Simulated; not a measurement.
Consider the formal exchange of groups at a B–C bond: `OB(O)c1ccsc1` + `CCF` → `CCB(O)O` + `Fc1ccsc1`.

Isolated molecules relaxed with PBE0-D4/def2-TZVP; ΔE leaves out vibrations. CCSD(T)/CBS is the MP2 limit (def2-TZVPP, def2-QZVPP) plus CCSD(T) − MP2 in def2-TZVPP, frozen cores. This one scheme is used for every species. DFT in def2-TZVPP. Each species was taken in one conformer, which may not be the lowest.

```
             level  ΔE (kJ/mol)
           PBE0-D4         29.1
            B2PLYP         35.5
            r2SCAN         29.2
SCS-MP2/def2-TZVPP         39.5
     HF/def2-QZVPP         39.0
      HF/CBS(def2)         39.0
     MP2/CBS(def2)         40.0
    CCSD/CBS(def2)         35.3
```

Problem. What does CCSD(T)/CBS give? (Best estimate.)

Solution. The calculation gave: +36.2 kJ/mol. The listed levels differ from it by -7.1, -0.7, -7.0, 3.3, 2.8, 2.8, 3.8, -0.9 kJ/mol.

Largest T1 diagnostic among the species: 0.013.

CCSD(T)/CBS has its own doubt, a few kJ/mol and more with outer-core shells, so smaller differences from it don't rank the levels.

Wall-clock times of runs on species here: PBE0-D4/def2-TZVP vibrational analysis (3 runs), 30 s to 4.5 min each. They ran on 2 to 4 threads of AMD EPYC 7R13 or Intel Xeon at 2.5 GHz (where recorded), plus one NVIDIA H100 GPU for one of the runs. Some shared hosts and GPUs; development build.
